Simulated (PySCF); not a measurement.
**WCp(CN)(CO)3: computed shieldings and shifts**

WCp(CN)(CO)3, C9H5NO3W, point group C1.

Cartesian coordinates in Å; atom numbers follow the order of the lines, from 1:
```xyz
19

W    -0.0536    0.0294   -0.5204
C    -1.0457    0.6972    1.4678
C     0.3301    1.0502    1.5859
C     1.0889   -0.1490    1.5763
C     0.1978   -1.2489    1.4465
C    -1.1296   -0.7300    1.3844
H    -1.8856    1.3900    1.4868
H     0.7330    2.0577    1.6792
H     2.1748   -0.2134    1.6198
H     0.4839   -2.2991    1.4220
H    -2.0445   -1.3180    1.3331
C     1.9515   -0.1306   -1.2395
N     3.0694   -0.2220   -1.5544
C     0.2741    1.7007   -1.5912
O     0.4640    2.6791   -2.1526
C    -1.7784    0.2757   -1.5220
O    -2.7624    0.4230   -2.0938
C    -0.0619   -1.5376   -1.7840
O    -0.0685   -2.4609   -2.4596
```

GIAO calculations in PySCF 2.14 on the PBE0-D3(BJ)/def2-SVP structure: isolated species, scalar relativity only through the core potential, equivalent atoms averaged; basis pcSseg-1 (def2-TZVP on W).

(1) Give the isotropic shieldings (ppm) with KT2, PBE0.

(2) And the chemical shifts, against references computed in the same way?

(3) Which part of the shielding of O17 depends on the functional?

## Answers

(1) 
| atoms | environment | KT2 | PBE0 |
| --- | --- | --- | --- |
| O17 | oxygen bonded to C | -157.0 | -180.8 |
| O15/O19 | oxygen bonded to C | -111.2 | -131.8 |
| N13 | nitrogen bonded to C | -146.2 | -161.3 |
| C16 | carbon bonded to O, W | -50.0 | -72.8 |
| C14/C18 | carbon bonded to O, W | -31.5 | -53.9 |
| C12 | carbon bonded to N, W | 81.1 | 59.7 |
| C2/C3/C4/C5/C6 | carbon bonded to 2 C, W, H | 93.8 | 87.9 |
| H7/H8/H9/H10/H11 | hydrogen on a carbon bonded to 2 C, W | 25.85 | 25.84 |
| HOMO–LUMO gap (eV) | – | 3.16 | 4.90 |

(2) 
| atoms | nucleus, reference | KT2 | PBE0 |
| --- | --- | --- | --- |
| O17 | ¹⁷O, H2O | 487.7 | 515.3 |
| O15/O19 | ¹⁷O, H2O | 441.9 | 466.4 |
| N13 | ¹⁵N, NH3 | 410.5 | 427.0 |
| C16 | ¹³C, TMS | 233.3 | 257.2 |
| C14/C18 | ¹³C, TMS | 214.7 | 238.4 |
| C12 | ¹³C, TMS | 102.1 | 124.7 |
| C2/C3/C4/C5/C6 | ¹³C, TMS | 89.4 | 96.6 |
| H7/H8/H9/H10/H11 | ¹H, TMS | 5.32 | 5.43 |

(3) Diamagnetic: KT2 402, PBE0 400 ppm; paramagnetic: KT2 -559, PBE0 -581 ppm. The diamagnetic part, set mainly by inner electrons, hardly moves; the paramagnetic part goes with low-lying magnetically allowed excitations and carries the spread.

W is described by an effective core potential, so it has no shielding of its own here; spin–orbit effects on the atoms bonded to it, which can be large, are absent, and the values of these neighbours are rough. The averaged C atoms aren't alike in the static structure (σ from 77 to 102 ppm); the average presumes fast exchange among these sites. Unscaled 17O shifts of doubly bonded oxygen tend to come out too high, by tens of ppm or more. Experimental scales use liquid or dissolved standards, which lie at an offset from isolated NH3 (liquid NH3: subtract about 20 ppm) and H2O (liquid H2O: subtract about 36 ppm). Unscaled 15N shifts of sp2 nitrogen come out 20 to 40 ppm too high even then.

Wall times with 19 atoms in the input: PBE0/pcSseg-1 W:def2-TZVP NMR shielding, 49 s; KT2/pcSseg-1 W:def2-TZVP NMR shielding, 50 s. They ran on 2 threads of AMD EPYC 9R45. The times give a sense of scale, and aren't a controlled comparison. The hosts were shared, so the times are rough.
